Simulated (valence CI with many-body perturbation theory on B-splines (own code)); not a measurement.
## Questions on Og CV

Computed by configuration interaction combined with many-body perturbation theory (CI+MBPT): four valence electrons over a frozen Dirac-Fock core [Ne], a basis of 9 s, 9 p, 8 d, 6 f, 3 g, 1 h functions for each j, with the one-electron correlation potential Σ1 (screened to all orders), the two-electron term Σ2, the three-electron term Σ3, Breit, model QED; selected single and double excitations, second order for the rest, scaled by the run's own slope (own B-spline code, finite nucleus).

The last digits are not significant, and no measured levels were compared; by estimate large intervals hold to a few tenths of a per cent, small ones and those within an open d or f shell to about a per cent. The start configuration was taken from a lighter ion of the sequence.

Levels are named by their leading jj configuration (3d3/2^4 stands for four electrons in 3d with j = 3/2), which in mixed levels can hold well under half, so a name can repeat and another be missing.

Rates and lifetimes use the calculated energies. Strong lines usually hold to 10 to 20 %, long lifetimes can be off by a factor of two.

What is the ground level?

(3s^2 3p1/2^2) J=0, composition 67 % 3s2.3p2 3P + 33 % 3s2.3p2 1S.

Name the longest-lived excited levels whose lifetime is computed, and their main decay.

(3s^2 3p1/2 3d3/2) J=2 at 328.58 Ry lives 32.0 ps, mostly by E1 to (3s^2 3p1/2 3p3/2) J=2; (3s^2 3p1/2 3p3/2) J=2 at 300.30 Ry lives 15.6 ps, mostly by E2 to (3s^2 3p1/2^2) J=0; (3s 3p1/2^2 3p3/2) J=2 at 323.43 Ry lives 14.2 ps, mostly by E1 to (3s^2 3p1/2 3p3/2) J=1.

What is the ionisation energy?

22517 eV.

How well does LS coupling describe the low levels?

Among the lowest 20 levels the leading LS term, summed over configurations, holds 58 % on average. For single configurations the figures are 55 % in LS and 94 % in jj coupling. Terms mix most in the J = 2 level at 408.54 Ry, where the leading one holds 27 %.

What are the static dipole polarisabilities of the lowest levels?

(3s^2 3p1/2^2) J=0 9.34e-05 bohr³, of which the core gives 4.87e-06.

Where does the other parity begin?

At (3s 3p1/2^2 3p3/2) J=2, 323.43 Ry.

Run time: the calculation behind this took 27 s (wall time) on one thread of Arm Neoverse V2. The host was shared with other jobs, which can slow a run.
